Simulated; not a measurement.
Fr V, 83 electrons, occupied as [Hg] 6p3. Calculated with a radial shooting solver on a logarithmic mesh with Libxc functionals: non-relativistic Kohn-Sham, LDA (Slater exchange, Perdew-Wang correlation), spin-polarised, spherical densities, point nucleus; open shells are filled with parallel spins first (spin-orbit coupling, left out, can overturn this in heavy ions); relativity is left out, which matters for an element this heavy.

Radial electron density D(r) = 4 pi r^2 rho(r):

r (bohr),D(r) (e/bohr),spin D(r)
0.002527,24.50,-0.0000407
0.002942,30.90,-0.0000292
0.003398,38.08,5.39e-07
0.003956,46.86,0.0000685
0.004568,56.23,0.000193
0.005318,66.97,0.000433
0.006142,77.55,0.000828
0.00715,88.50,0.00153
0.008258,97.89,0.00261
0.009613,105.8,0.00442
0.0111,110.7,0.00704
0.01292,112.6,0.0111
0.01493,111.4,0.0166
0.01738,108.1,0.0243
0.02007,104.9,0.0334
0.02336,104.2,0.0444
0.02698,108.2,0.0546
0.03141,118.5,0.0625
0.03628,132.6,0.0639
0.04223,148.1,0.0559
0.04877,158.0,0.0385
0.05678,159.3,0.0143
0.06557,151.9,-0.00375
0.07633,140.7,-0.00285
0.08816,134.8,0.0256
0.1026,138.7,0.0764
0.1185,148.3,0.116
0.138,153.0,0.112
0.1594,143.1,0.0590
0.1855,120.3,0.000726
0.2142,100.7,0.0134
0.2494,95.95,0.118
0.288,104.2,0.222
0.3353,109.8,0.211
0.3873,99.25,0.0835
0.4508,73.87,-0.00252
0.5207,49.83,0.124
0.6061,35.57,0.412
0.7,31.82,0.560
0.815,30.21,0.380
0.9412,25.74,0.0572
1.096,18.42,0.00141
1.265,12.07,0.471
1.473,7.804,1.32
1.701,5.660,1.99
1.981,4.146,2.12
2.287,2.787,1.70
2.663,1.494,1.02
3.075,0.6483,0.474
3.58,0.1996,0.155
4.135,0.04766,0.0388
4.813,0.007232,0.00617
5.559,0.0008141,0.000722

D(r) has 4 maxima, at r = 0.0130, 0.0537, 0.135, 0.330 bohr, and minima at 0.0223, 0.0896, 0.240 bohr, inside which lie 1.91, 11.40, 30.66 electrons.

Cost: the run behind this took 0.42 s of wall time on one thread (processor not recorded).
